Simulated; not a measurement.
```yaml
crystal:
  periodic: [false, false, false]
  atoms:
    - {symbol: Eu, position_ang: [-0.167672, 0.096848, -0.028579]}
    - {symbol: N, position_ang: [0.789272, -0.490936, 2.215425]}
    - {symbol: C, position_ang: [2.031318, -0.173604, 1.837185]}
    - {symbol: N, position_ang: [2.179951, 0.593126, 0.781069]}
    - {symbol: H, position_ang: [0.752523, -1.244172, 2.973167]}
    - {symbol: H, position_ang: [2.880388, -0.607961, 2.398072]}
    - {symbol: H, position_ang: [3.173318, 0.741337, 0.449381]}
    - {symbol: N, position_ang: [-2.447244, 0.995990, 0.538093]}
    - {symbol: C, position_ang: [-2.180933, 2.217743, 0.025679]}
    - {symbol: N, position_ang: [-1.021879, 2.431975, -0.578217]}
    - {symbol: H, position_ang: [-3.351698, 0.926830, 0.851167]}
    - {symbol: H, position_ang: [-2.986005, 2.987855, 0.004401]}
    - {symbol: H, position_ang: [-0.953944, 3.349351, -0.822398]}
    - {symbol: N, position_ang: [-0.594547, -2.171672, -0.688149]}
    - {symbol: C, position_ang: [0.176927, -1.997264, -1.843576]}
    - {symbol: N, position_ang: [0.526646, -0.825113, -2.164547]}
    - {symbol: H, position_ang: [-0.668144, -3.152860, -0.507687]}
    - {symbol: H, position_ang: [0.568027, -2.884254, -2.429592]}
    - {symbol: H, position_ang: [1.141407, -0.755129, -3.041380]}
basis:
  gaussian: {orbitals: def2-mTZVP, fitting: {mean_field: def2-universal-jkfit}}
magnetization: {spin_polarized: false, initial_magnetization: 6}
hamiltonian: {xc: {name: wB97M-V}}
scf: {lower_state_search: off}
output: {forces: true}
```

```sh
$ dft run in.yaml --threads 4 --pin off --events-out ev --progress --plain --max-ram 6963MiB
```

Shortened log:

```
Functional definition: wB97M-V
  name "wB97M-V"
  cite "Mardirossian & Head-Gordon, J. Chem. Phys. 144, 214110 (2016) doi:10.1063/1.4952647"
  cite "Becke, J. Chem. Phys. 107, 8554 (1997) doi:10.1063/1.475007"
  cite "Vydrov & Van Voorhis, J. Chem. Phys. 133, 244103 (2010) doi:10.1063/1.3521275"
  # Of w^i u^j: cxij and so on, Table III.
  parameter omega = 0.3/bohr
  parameter cx = 0.15
  parameter cx01 = 1.007
  parameter cx10 = 0.259
  parameter css00 = 0.443
  parameter css04 = -1.437
  parameter css10 = -4.535
  parameter css20 = -3.390
  parameter css43 = 4.278
  parameter cos00 = 1.000
  parameter cos10 = 1.358
  parameter cos20 = 2.924
  parameter cos21 = -8.812
  parameter cos60 = -1.390
  parameter cos61 = 9.142
  parameter b = 6.0
  parameter c = 0.01
  gx(w, u) = 1 - cx + cx01*u + cx10*w
  gss(w, u) = css00 + css04*u^4 + css10*w + css20*w^2 + css43*w^4*u^3
  gos(w, u) = cos00 + cos10*w + (cos20 + cos21*u)*w^2 + (cos60 + cos61*u)*w^6
  exchange = spin_sum(e_x_unif_sr(omega)*gx(b97_w, b97_u_x)) + cx*exact_x_sr(omega) + exact_x_lr(omega)
  correlation = spin_sum(e_c_pw_mod_same_spin*gss(b97_w, b97_u_same))
      + integral(e_c_pw_mod_opposite_spin*gos(b97_w_opposite, b97_u_opposite)) + vv10(b, c)
these checks for a lower state are left out or cut short: stability, starts, cluster_reference, orbital_swaps, neighbouring_geometries, increment
basis functions trapped inside cores are left out: 1
1287 factors; integrals over basis functions are off by at most 7.4e0 eV
1287 factors; integrals over basis functions are off by at most 2.4e-6 eV
mean field evaluation 1: about -31377.3716 eV, gradient 2.8e2 eV
mean field evaluation 2: about -31377.3837 eV, gradient 2.8e2 eV
mean field evaluation 4: about -30181.3968 eV, gradient 1.2e3 eV
mean field evaluation 8: about -31510.8916 eV, gradient 2.1e1 eV
mean field evaluation 16: about -31524.7409 eV, gradient 2.1e-2 eV
mean field -31524.74090580 eV, -1158.5128600514 hartree, gradient 2.1e-6 eV, S^2 12.000000; 0 other end points of the search recorded, 0 dependent functions left out
the calculation of the forces begins
reference -31524.74100273 eV, -1158.5128636133 hartree; 55, 49 occupied and 211, 217 virtual orbitals, 1287 factors
Total energy: -31524.74100273 eV, -1158.5128636133 hartree
Atom 0 at    -0.167672     0.096848    -0.028579 Å, force    -0.111996     0.625364     1.016913 eV/Å
Atom 1 at     0.789272    -0.490936     2.215425 Å, force     0.112049    -1.124451     0.639821 eV/Å
Atom 2 at     2.031318    -0.173604     1.837185 Å, force    -0.354896    -0.780242     0.601005 eV/Å
Atom 3 at     2.179951     0.593126     0.781069 Å, force     1.062335     0.316554    -1.080581 eV/Å
Atom 4 at     0.752523    -1.244172     2.973167 Å, force     0.146125     1.600218    -1.441938 eV/Å
Atom 5 at     2.880388    -0.607961     2.398072 Å, force    -0.065324     0.278607    -0.275925 eV/Å
Atom 6 at     3.173318     0.741337     0.449381 Å, force    -1.634895    -0.285744     0.783212 eV/Å
Atom 7 at    -2.447244     0.995990     0.538093 Å, force     3.379786     1.451324    -1.594067 eV/Å
Atom 8 at    -2.180933     2.217743     0.025679 Å, force    -0.656742    -1.406440    -0.230308 eV/Å
Atom 9 at    -1.021879     2.431975    -0.578217 Å, force    -0.611357    -3.291375     1.572403 eV/Å
Atom 10 at    -3.351698     0.926830     0.851167 Å, force    -2.505553    -0.361406     1.032191 eV/Å
Atom 11 at    -2.986005     2.987855     0.004401 Å, force     0.510616    -0.222612     0.251748 eV/Å
Atom 12 at    -0.953944     3.349351    -0.822398 Å, force     0.643818     3.067786    -1.114213 eV/Å
Atom 13 at    -0.594547    -2.171672    -0.688149 Å, force     1.663552     0.755362    -2.567955 eV/Å
Atom 14 at     0.176927    -1.997264    -1.843576 Å, force    -1.178720    -3.489964     2.142822 eV/Å
Atom 15 at     0.526646    -0.825113    -2.164547 Å, force     1.826725     2.839321    -2.662566 eV/Å
Atom 16 at    -0.668144    -3.152860    -0.507687 Å, force    -0.264601    -0.468010     0.383053 eV/Å
Atom 17 at     0.568027    -2.884254    -2.429592 Å, force    -0.650346     0.628031     0.632997 eV/Å
Atom 18 at     1.141407    -0.755129    -3.041380 Å, force    -1.310576    -0.132322     1.911389 eV/Å
Dipole moment:     0.303616    -0.278324    -0.291475 e Å
Checks for a lower state left out: stability, starts, cluster_reference, orbital_swaps, neighbouring_geometries, increment
```

Run time 78 s (4 threads of Intel Xeon on a shared host), peak host memory 1.9 GiB.

In the def2 sets Eu takes a core potential; there is no spin–orbit coupling. With an open 4f shell the SCF may have ended on a state above the lowest.

With spin_polarized false and unpaired electrons the run is restricted open-shell.
